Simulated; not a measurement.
Program: an electronic-structure code. Geometries: PBE0-D4/def2-TZVP. ΔE: electronic, gas phase. CCSD(T)/CBS is the MP2 limit (def2-TZVPP, def2-QZVPP) plus CCSD(T) − MP2 in def2-TZVPP, frozen cores. DFT in def2-TZVPP. def2 core potentials past Kr. For Ge, Te outer-core shells are correlated without core-valence functions, which leaves a few kJ/mol of doubt a bond. Scalar relativity is left out up to krypton. One conformer a species, not always the lowest.

Consider the redistribution: `CSS[SiH2][SiH3]` + `[GeH3][CH2][TeH]` → `[SiH3][SiH2]C[TeH]` + `CS[S][GeH3]`.

```
         level  ΔE (eV)
       ωB97M-V    -0.07
MP2/def2-TZVPP    -0.03
```

(1) What does CCSD(T)/CBS give? (Estimate.)

Largest T1 diagnostic among the species: 0.013.

Answers

(1) The calculation gave: -0.03 eV. The listed levels differ from it by -0.04, 0.00 eV.

CCSD(T)/CBS has its own doubt, a few kJ/mol and more with outer-core shells, so smaller differences from it don't rank the levels.

Wall times of runs on species here (9 to 13 atoms): PBE0-D4/def2-TZVPP single point (4 runs), 2.8 to 6.5 s each; CCSD(T)/def2-TZVPP single point (4 runs), 2.3 to 16 min each. They ran on 4 threads of AMD EPYC 7B13 or Arm Neoverse V1. The hosts were shared, so the times are rough. The program was a development build.
